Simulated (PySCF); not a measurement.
Someone meant to run CASSCF(10,9)/STO-3G run with PySCF on HAlI2O, singlet, at a GFN2-xTB geometry (such geometries of metal compounds can be far from the true shape) (all electrons, no relativity).

Input for PySCF:
```python
from pyscf import gto, scf, mcscf
import numpy

mol = gto.M(
    atom='''
Al    0.72779501   -0.18221417    0.49166286
I    -1.18319245   -1.80917164    0.47208599
I     0.64164226    1.94475668   -0.83793092
O     2.05254920   -0.51388584    1.38660226
H     2.82043130   -0.70613640    1.90534601
''',
    basis='sto-3g',
    verbose=3,
)

mf = scf.RHF(mol)
mf.kernel()
mc = mcscf.CASSCF(mf, 9, 10)
mc.fix_spin_(ss=0.0)
mc.max_cycle_macro = 1
mc.kernel()
occ = numpy.linalg.eigvalsh(mc.fcisolver.make_rdm1(mc.ci, mc.ncas, mc.nelecas))[::-1]
ss = mc.fcisolver.spin_square(mc.ci, mc.ncas, mc.nelecas)[0]
print('natural occupations', occ.round(4), ' <S^2>', round(ss, 4))
```

Output, abridged:

```
converged SCF energy = -14014.9847008993
CASSCF energy = -14014.9934041706
CASCI E = -14014.9934041706  E(CI) = -13.2127588671319  S^2 = 0.0000000
natural occupations [1.9991e+00 1.9983e+00 1.9975e+00 1.9972e+00 1.9886e+00 1.0400e-02
 4.8000e-03 3.5000e-03 6.0000e-04]  <S^2> 0.0
```

Problem. Why isn't this the intended calculation, and what should change?

Solution. max_cycle_macro is too small. The CASSCF stops unconverged after one macro iteration, at -14014.99340 Eh. The output shown gives no warning (its "converged" line refers to the RHF step), so check `mc.converged`. Mend: leave the default.
```diff
 mc.fix_spin_(ss=0.0)
-mc.max_cycle_macro = 1
 mc.kernel()
```
The mended run converges to -14015.03234 Eh.
